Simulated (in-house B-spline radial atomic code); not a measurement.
Ionisation energies with and without relativity, with size and susceptibility from the Dirac run. Dirac energy differences include first-order Breit, QED and recoil terms. NIST's values go from ground level to ground level; the uncertainty of those that are theory runs from under 0.1 % in few-electron ions to several per cent in heavy many-electron ones. Computed with an all-electron radial atomic-structure program (B-spline basis): non-relativistic Hartree-Fock and Dirac-Hartree-Fock, averages of the configuration (point nuclei without relativity, finite nuclei with it).

For ions that NIST doesn't list, the configuration is carried over from the isoelectronic series.

| ion | configuration | configuration after | ionisation non-relativistic (eV) | ionisation Dirac Breit and QED (eV) | tabulated value (eV) | tabulated kind | radius at density 0.001 (bohr) | diamagnetic susceptibility (10⁻⁶ cm³/mol) |
| --- | --- | --- | --- | --- | --- | --- | --- | --- |
| Mg | [Ne] 3s2 | [Ne] 3s1 | 6.608 | 6.617 | 7.646236 | measured | 4.586 | -23.389 |
| Ge | [Ar] 3d10 4s2 4p2 | [Ar] 3d10 4s2 4p1 | ? | ? | ? | measured | ? | ? |
| Cd | [Kr] 4d10 5s2 | [Kr] 4d10 5s1 | 6.926 | 7.342 | 8.99382 | measured | 4.499 | -41.462 |
| Db | [Rn] 5f14 6d3 7s2 | [Rn] 5f14 6d2 7s2 | ? | ? | ? | tabulated theory | ? | ? |
| Cn | [Rn] 5f14 6d10 7s2 | [Rn] 5f14 6d10 7s1 | 6.240 | 11.573 | - | - | 4.299 | -61.767 |

**Question.** Fill in the row of Ge.

**Answer.** ionisation non-relativistic (eV): 6.908; ionisation Dirac Breit and QED (eV): 6.875; tabulated value (eV): 7.899435; radius at density 0.001 (bohr): 4.504; diamagnetic susceptibility (10⁻⁶ cm³/mol): -33.075.

**Question.** Fill in the row of Db.

**Answer.** ionisation non-relativistic (eV): 8.605; ionisation Dirac Breit and QED (eV): 5.425; tabulated value (eV): 6.8; radius at density 0.001 (bohr): 4.954; diamagnetic susceptibility (10⁻⁶ cm³/mol): -69.823.

Run times: 20 timed runs behind this took 0.03 to 2.6 s of wall time each (median 0.45 s), on one thread (processor not recorded).
